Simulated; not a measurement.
Spin states of WS, started linear. Each multiplicity (1, 7) was relaxed separately, from its own PBE0/def2-TZVP with def2 ECPs geometry; that of the singlet:

```xyz
2

W      0.0017     0.0202    -1.0255
S     -0.0017    -0.0202     1.0255
```

Charge 0. Energies are electronic, without zero-point terms. Runs at multiplicity 3, 5 are not shown (unconverged, doubtful or too high), so this orders the listed states alone. The multiplicity alone is fixed; the spatial state is the one that the search reached.

Results with frozen-core CCSD(T)/def2-TZVP with def2 ECPs (restricted for the singlet, unrestricted otherwise):

| state | ΔE (kcal/mol) | <S²> of the reference | point group | bonding | Hessian |
|---|---|---|---|---|---|
| singlet | 0.0 | 0.00 | C∞v | same bonds | minimum |
| septet | 24.9 | 12.03 | C∞v | same bonds | minimum |

- singlet: Bond lengths (Å): W1–S2 2.083.
- septet: Distances (Å): W1–S2 2.399.

Frozen orbitals beyond the core potentials: 5. Spin–orbit coupling is left out, which matters for heavy atoms.
singlet: The log notes that the restricted HF determinant, a minimum among restricted ones, is lowered by spin polarisation, as is common in HF with low-lying triplets, stretched bonds or diradicals.
singlet: A triplet lies lower and the symmetry allows degenerate orbitals, so this restricted singlet may rest on one determinant of a state that needs two.
